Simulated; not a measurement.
Values are calculated unless marked as measured or tabulated.
The nuclear charge of neutral darmstadtium is varied continuously with 110 electrons held in [Rn] 5f14 6d9 7s1 (a fixed model configuration). Level of theory: scalar-relativistic Kohn-Sham, LDA (Slater exchange, Perdew-Wang correlation), spin-polarised, spherical densities, finite nucleus; open shells are filled with parallel spins first (spin-orbit coupling, left out, can overturn this in heavy ions); Fermi nuclear charge, rms radius 6.05 fm (estimated from 0.836 A^(1/3) + 0.57 fm) (a radial shooting solver on a logarithmic mesh with Libxc functionals). By the Hellmann-Feynman theorem dE/dZ = E(electron-nucleus)/Z, the electronic potential at the nucleus (averaged over a nucleus of fixed radius). The scalar-relativistic energy here is not variational (the density holds large components alone), so the two differ by a part that grows with Z.

Z      E (hartree)  E(electron-nucleus)/Z (hartree)  HOMO  e(HOMO) (eV)  <r> HOMO (bohr)
109.8  -44434.5678                         -1070.47    6d        -3.698            1.992
109.9  -44543.8066                         -1072.45    6d        -4.589            1.967
110    -44653.2519                         -1074.43    6d        -5.508            1.944
110.1  -44762.9041                         -1076.42    6d        -6.452            1.922
110.2  -44872.7635                         -1078.41    6d        -7.421            1.902
110.3  -44982.8306                         -1080.40    6d        -8.413            1.882
110.4  -45093.1057                         -1082.40    6d        -9.429            1.863
110.5  -45203.5894                         -1084.40    6d       -10.466            1.845
110.6  -45314.2820                         -1086.40    6d       -11.525            1.828
110.7  -45425.1839                         -1088.41    6d       -12.605            1.811
110.8  -45536.2957                         -1090.43    6d       -13.705            1.795
110.9  -45647.6176                         -1092.44    6d       -14.824            1.779
111    -45759.1501                         -1094.46    6d       -15.963            1.765

The central difference of E at Z = 110 is -1095.487 hartree, to compare with the third column; the second derivative is -20.7 hartree.

Timing: 13 timed runs behind this needed 0.46 to 0.5 s of wall time each (median 0.48 s), on one thread (processor not recorded).
